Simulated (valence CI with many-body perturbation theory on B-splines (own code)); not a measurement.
# Ts LXXXV: calculated level list

Method: configuration interaction combined with many-body perturbation theory (CI+MBPT): five valence electrons over a frozen Dirac-Fock core [Ar] 3d10, a basis of 11 s, 11 p, 10 d, 8 f, 5 g, 2 h functions for each j, with the one-electron correlation potential Σ1, the two-electron term Σ2, the three-electron term Σ3, Breit, model QED; selected CI, second order for the rest, scaled by the run's own slope (own B-spline code, finite nucleus).

No measured spectrum was set against this ion. As an estimate, large intervals hold to a few tenths of a per cent, small ones and those within an open d or f shell to about a per cent. Among the levels kept, up to 2300 cm⁻¹ of a level comes from second order outside the variational space, and about a tenth of that is noise between levels of different J, which matters for small intervals. The start configuration was taken from a lighter ion of the sequence.

Levels 136 to 154 of 154, with energies above the lowest level, (4s^2 4p1/2^2 4p3/2) J=3/2. "Leading %" is the weight of the configuration and term that name the level; weights of strongly mixed levels are sums over their largest components and can fall short. In the jj column 3d3/2^4 stands for four electrons in 3d with j = 3/2.

| No. | Configuration | Term | J | E (× 10³ cm⁻¹) | Leading % | Leading jj | Second component | g |
| --- | --- | --- | --- | --- | --- | --- | --- | --- |
| 136 | 4s²4p4d4f | ²F | 7/2 | 21530 | 30 | 4s^2 4p1/2 4d5/2 4f5/2 (98 %) | 18 % 4s²4p4d4f ²G | 1.047 |
| 137 | 4s4p²4d4f | ⁴G° | 7/2 | 21552 | 21 | 4s 4p1/2^2 4d3/2 4f5/2 (98 %) | 9 % 4s4p²4d4f ²G° | 0.996 |
| 138 | 4s²4p4d4f | ²D | 5/2 | 21554 | 27 | 4s^2 4p1/2 4d5/2 4f5/2 (98 %) | 20 % 4s²4p4d4f ²F | 1.067 |
| 139 | 4s²4p4d4f | ²G | 9/2 | 21597 | 40 | 4s^2 4p1/2 4d5/2 4f5/2 (96 %) | 14 % 4s²4p4d4f ⁴G | 1.066 |
| 140 | 4s²4p4d4f | ⁴D | 3/2 | 21607 | 25 | 4s^2 4p1/2 4d5/2 4f5/2 (99 %) | 21 % 4s²4p4d4f ²D | 1.083 |
| 141 | 4s4p²4d4f | ⁴D° | 3/2 | 21617 | 21 | 4s 4p1/2^2 4d3/2 4f5/2 (99 %) | 14 % 4s4p²4d4f ⁴P° | 1.277 |
| 142 | 4s4p²4d4f | ⁴D° | 1/2 | 21625 | 42 | 4s 4p1/2^2 4d3/2 4f5/2 (99 %) | 11 % 4s4p²4d4f ²P° | 0.489 |
| 143 | 4s²4p4d4f | ⁴P | 1/2 | 21644 | 38 | 4s^2 4p1/2 4d5/2 4f5/2 (99 %) | 22 % 4s²4p4d4f ²S | 1.606 |
| 144 | 4s4p⁴ | ⁴P | 3/2 | 21706 | 80 | 4s 4p1/2 4p3/2^3 (96 %) | 14 % 4s4p⁴ ²D | 1.561 |
| 145 | 4s4p⁴ | ²D | 5/2 | 21853 | 66 | 4s 4p1/2 4p3/2^3 (97 %) | 31 % 4s4p⁴ ⁴P | 1.308 |
| 146 | 4s²4p4d4f | ⁴G | 11/2 | 21923 | 58 | 4s^2 4p1/2 4d5/2 4f7/2 (99 %) | 16 % 4s²4p4d4f ⁴H | 1.192 |
| 147 | 4s²4p4d4f | ⁴D | 7/2 | 21950 | 36 | 4s^2 4p1/2 4d5/2 4f7/2 (99 %) | 11 % 4s²4p4d4f ²F | 1.209 |
| 148 | 4s²4p4d4f | ²I | 13/2 | 21969 | 42 | 4s^2 4p1/2 4d5/2 4f7/2 (100 %) | 29 % 4s²4p4d4f ⁴I | 1.114 |
| 149 | 4s²4p4d4f | ²G | 9/2 | 21978 | 36 | 4s^2 4p1/2 4d5/2 4f7/2 (99 %) | 20 % 4s²4p4d4f ⁴G | 1.097 |
| 150 | 4s4p²4d4f | ⁴F° | 7/2 | 21993 | 17 | 4s 4p1/2^2 4d3/2 4f7/2 (98 %) | 14 % 4s4p²4d4f ⁴G° | 1.114 |
| 151 | 4s4p²4d4f | ⁴G° | 9/2 | 21993 | 20 | 4s 4p1/2^2 4d3/2 4f7/2 (99 %) | 13 % 4s4p²4d4f ⁴F° | 1.150 |
| 152 | 4s4p⁴ | ²P | 1/2 | 22013 | 62 | 4s 4p1/2 4p3/2^3 (94 %) | 32 % 4s4p⁴ ⁴P | 1.345 |
| 153 | 4s4p⁴ | ²D | 3/2 | 22020 | 46 | 4s 4p1/2 4p3/2^3 (94 %) | 42 % 4s4p⁴ ²P | 1.070 |
| 154 | 4s4p²4d4f | ⁴D° | 5/2 | 22046 | 18 | 4s 4p1/2^2 4d3/2 4f7/2 (99 %) | 10 % 4s4p²4d4f ⁴P° | 1.292 |

The calculation behind this took 4.7 min of wall time on one thread of Arm Neoverse V1. The host was shared with other jobs, which can slow a run.
